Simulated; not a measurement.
Question: The americium ion Am10+ is in [Hg] 6p5. Method: scalar-relativistic Kohn-Sham, PBEsol, spin-polarised, spherical densities, finite nucleus; Fermi nuclear charge, rms radius of each element as measured or else 0.836 A^(1/3) + 0.57 fm; computed with a radial shooting solver on a logarithmic mesh with Libxc functionals. Open shells are filled with parallel spins first. One electron is removed from 6p, 6s, 5d, 5p in turn, with full relaxation. Which removal costs least, and what does each cost?

Answer: 6p 162.87 eV; 6s 201.90 eV; 5d 286.18 eV; 5p 412.28 eV. The 6p electron leaves first.

Run times: 5 timed runs behind this took 0.38 to 0.4 s of wall time each (median 0.39 s), on one thread (processor not recorded).
